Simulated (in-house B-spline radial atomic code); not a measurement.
Inner-shell binding energies (edges) and X-ray emission energies of free atoms and ions, as differences of relaxed hole-state energies with first-order Breit, QED and recoil terms, without correlation or multiplet splittings, in NIST's listed ground configurations. For neutral atoms such line energies lie within some 1 to 5 eV of tabulated X-ray lines (up to 20 eV for the heaviest). K = 1s, L1 = 2s, M5 = 3d5/2, N7 = 4f7/2. A dash marks a subshell that is part filled or wasn't run, or a line left out. Computed with an all-electron radial atomic-structure program (B-spline basis): Dirac-Hartree-Fock, average of the configuration, finite nuclei.

```csv
ion,configuration,K edge (eV),L1 edge (eV),M5 edge (eV),M5-N7 (eV)
Po4+,[Xe] 4f14 5d10 6s2,93146.3,16985.6,2731.98,2503.56
At4+,[Xe] 4f14 5d10 6s2 6p1,?,?,?,?
Rn4+,[Xe] 4f14 5d10 6s2 6p2,98445.2,18108.2,2939.65,2663.72
Fr4+,[Xe] 4f14 5d10 6s2 6p3,?,?,?,?
Ra4+,[Xe] 4f14 5d10 6s2 6p4,103957,19286.2,3155.22,2828.87
```

Task: Fill in the row of At4+.

Result: K edge (eV): 95772.3; L1 edge (eV): 17540.5; M5 edge (eV): 2834.82; M5-N7 (eV): 2583.01.

Task: Fill in the row of Fr4+.

Result: K edge (eV): 101174; L1 edge (eV): 18690.2; M5 edge (eV): 3046.45; M5-N7 (eV): 2745.67.

Cost: 25 timed runs behind this needed 1.4 to 1.9 s of wall time each (median 1.6 s), on one thread (processor not recorded).
